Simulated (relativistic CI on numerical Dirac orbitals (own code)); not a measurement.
Sensitivity of the levels of Mt⁴²⁺ to α and to the nuclear radius

Method of calculation: Dirac-Coulomb-Breit CI, separate exchange-only KLI orbitals for each configuration, derivatives by finite differences, unscaled Slater integrals, QED left out (own radial code, finite nucleus).

Configurations in the expansion (outside the closed core [Kr] 4d10 4f14): 5s2.5p5, 5s.5p6, 5s2.5p4.5d, 5s2.5p4.5f, 5s.5p5.5d, 5s.5p5.5f. Double excitations out of closed p, d and f shells are left out; levels of such configurations are missing from the list, as are those of other unlisted configurations, and high levels can miss mixing partners.

With x = (α/α₀)² − 1 an excitation energy changes as ω = ω₀ + qx; K = 2q/ω₀ is the relative enhancement. Terms are leading LS components, so labels can repeat. The field-shift factor is F = δν/δ⟨r²⟩ for the transition from the lowest level.

Lowest level 5s2.5p5 2P°_3/2.

| Level | ω₀ (cm⁻¹) | q (cm⁻¹) | K | F (GHz/fm²) |
| --- | --- | --- | --- | --- |
| 5s2.5p4.5d 4D_3/2 | 1244379 | 81910 | 0.132 | 217 |
| 5s2.5p4.5d 4D_5/2 | 1266926 | 90490 | 0.143 | 217 |
| 5s2.5p4.5d 4P_1/2 | 1270945 | 91470 | 0.144 | 173 |
| 5s2.5p4.5d 2F_7/2 | 1278621 | 83140 | 0.13 | 212 |
| 5s2.5p4.5d 2D_3/2 | 1339860 | 88430 | 0.132 | 220 |
| 5s2.5p4.5d 2F_7/2 | 1541917 | 384200 | 0.498 | 297 |
| 5s2.5p4.5d 4F_9/2 | 1547439 | 383400 | 0.496 | 295 |
| 5s2.5p4.5d 2P_1/2 | 1584312 | 405600 | 0.512 | 114 |
| 5s2.5p4.5d 2D_5/2 | 1641766 | 385000 | 0.469 | 313 |
| 5s2.5p4.5d 2P_3/2 | 1689457 | 394300 | 0.467 | 290 |
| 5s2.5p4.5d 2D_5/2 | 1717001 | 398600 | 0.464 | 269 |
| 5s2.5p5 2P°_1/2 | 1749450 | 2.952e+06 | 3.37 | -4770 |
| 5s.5p6 2S_1/2 | 2671134 | 3.158e+06 | 2.36 | -21500 |
| 5s2.5p4.5d 4D_1/2 | 2963148 | 3.05e+06 | 2.06 | -4650 |
| 5s2.5p4.5d 4F_3/2 | 2998860 | 3.051e+06 | 2.03 | -4560 |
| 5s2.5p4.5d 4F_5/2 | 3021817 | 3.042e+06 | 2.01 | -4560 |
| 5s2.5p4.5d 2G_7/2 | 3029513 | 3.039e+06 | 2.01 | -4560 |
| 5s2.5p4.5d 2D_5/2 | 3136515 | 2.993e+06 | 1.91 | -4450 |
| 5s2.5p4.5d 2P_3/2 | 3141373 | 3e+06 | 1.91 | -4450 |
| 5s2.5p4.5d 2S_1/2 | 3141774 | 2.99e+06 | 1.9 | -5590 |
| 5s2.5p4.5f 2F°_5/2 | 3168200 | 429600 | 0.271 | 129 |
| 5s2.5p4.5f 2D°_3/2 | 3179104 | 427800 | 0.269 | 154 |
| 5s2.5p4.5f 4F°_7/2 | 3191074 | 420200 | 0.263 | 288 |

At this charge energies of transitions that change n are usually good to better than 1 %, and those within a shell (Δn = 0) to a few per cent.
